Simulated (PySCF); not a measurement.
Cartesian coordinates in Å; atom numbers follow the order of the lines, from 1:
```xyz
14

Zr    0.0977    0.0242   -1.3538
C     0.5138   -0.9846    0.9018
Cl    1.3885   -2.4556    0.9791
C    -0.8914   -0.8711    0.7662
C    -1.1941    0.5108    0.7147
C     0.0177    1.2370    0.8164
C     1.0833    0.3121    0.9303
H    -1.5914   -1.7017    0.7033
H    -2.1876    0.9414    0.5938
H     0.1168    2.3216    0.7879
H     2.1448    0.5365    1.0135
Cl    2.3331    0.0425   -2.0865
Cl   -0.9201    1.8809   -2.3699
Cl   -0.9307   -1.8377   -2.3535
```

- σ from GIAO-KT2/pcSseg-1 (def2-TZVP on Zr)
- structure optimised with PBE0-D3(BJ)/def2-SVP
- code: PySCF
- no solvent, one averaged value for each set of equivalent atoms, scalar relativity only through the core potential, one computed conformer

δ = σ(ref) − σ, references computed at the same level: TMS for ¹³C (σref 183.22) and ¹H (σref 31.18); ³⁵Cl (σref 942.74) vs HCl.

```csv
atoms,nucleus,count,δ (ppm)
C4/C7,¹³C,2,111.3
C2,¹³C,1,122.2
H9/H10,¹H,2,?
C5/C6,¹³C,2,109.1
Cl3,³⁵Cl,1,228
Cl12/Cl13/Cl14,³⁵Cl,3,507
H8/H11,¹H,2,?
```

Question: Fill in the missing shifts.

Answer: 
- H8/H11: 6.42 ppm, hydrogen on a carbon bonded to 2 C, Zr
- H9/H10: 6.25 ppm, hydrogen on a carbon bonded to 2 C, Zr

Zr is described by an effective core potential, so it has no shielding of its own here; spin–orbit effects on the atoms bonded to it, which can be large, are absent, and the values of these neighbours are rough. Carbons that carry Cl, above all several Cl atoms, come out too deshielded, partly because spin–orbit coupling is missing. Shifts are as computed, not scaled to solution data. Of 1309 compounds with measured shifts, 239 miss one by over three times the rms of a fit or turn the order of signals round; such compounds aren't used in these exercises. The averaged Cl atoms aren't alike in the static structure (σ from 399 to 455 ppm); the average presumes fast exchange among these sites.

Cost: the KT2/pcSseg-1 Zr:def2-TZVP NMR shielding run behind this (14 atoms in its input) needed 2.9 min of wall time on one thread of Intel Xeon at 2.5 GHz, with a peak memory of 1.4 GiB. The host was shared with other jobs, which can slow a run.
